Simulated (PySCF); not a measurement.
Isomers of CH4N2Si. All species are isolated molecules in the gas phase. One relaxed conformer stands for each flexible species; it need not be the lowest. Strings in code marks are SMILES. All members: neutral, multiplicity 1. Level: PBE-D3(BJ)/def2-TZVP // B3LYP-D3(BJ)/def2-TZVP (PySCF). Delta-SCF ions had no search for a lower state.  The removal energy is E(N − 1 electrons) − E(N electrons) at the parent's geometry; ε(HOMO) is measured against the vacuum level.

```json
[
 {"species": "`N=C=[SiH]N` (C–Si–N–H torsion 91°)", "−ε(HOMO) (eV)": "4.71", "vertical ionisation energy (Delta-SCF) (eV)": "7.62"},
 {"species": "`[H]/N=C\\N=[SiH2]` (N–C–N–Si torsion 87°)", "−ε(HOMO) (eV)": "5.80", "vertical ionisation energy (Delta-SCF) (eV)": "8.94"},
 {"species": "`[H]/N=[SiH]/N=C` (C–N–Si–N torsion 59°)", "−ε(HOMO) (eV)": "5.89", "vertical ionisation energy (Delta-SCF) (eV)": "8.94"},
 {"species": "`N=C=N[SiH3]`", "−ε(HOMO) (eV)": "6.42", "vertical ionisation energy (Delta-SCF) (eV)": "9.67"},
 {"species": "`N#CN[SiH3]`", "−ε(HOMO) (eV)": "6.50", "vertical ionisation energy (Delta-SCF) (eV)": "withheld"},
 {"species": "`N#C[SiH2]N` (C–Si–N–H torsion 74°)", "−ε(HOMO) (eV)": "6.87", "vertical ionisation energy (Delta-SCF) (eV)": "10.32"}
]
```

Fit vertical ionisation energy (Delta-SCF) = a + b·x to the 5 complete rows by least squares, with x = −ε(HOMO) in eV. Give a, b and the rms residual, and predict the withheld value.

Means of the 5 rows: x̄ = 5.938, ȳ = 9.098 eV. Σ(x − x̄)² = 2.6303 and Σ(x − x̄)(y − ȳ) = 3.259, so b = 1.239 and a = ȳ − b·x̄ = 1.741 eV. The rms residual is 0.058 eV. At x = 6.5 the line gives 9.79 eV. The run for `N#CN[SiH3]` gave 9.84 eV, so the line is off by 0.05 eV, within twice the rms residual.

Codes: PySCF.
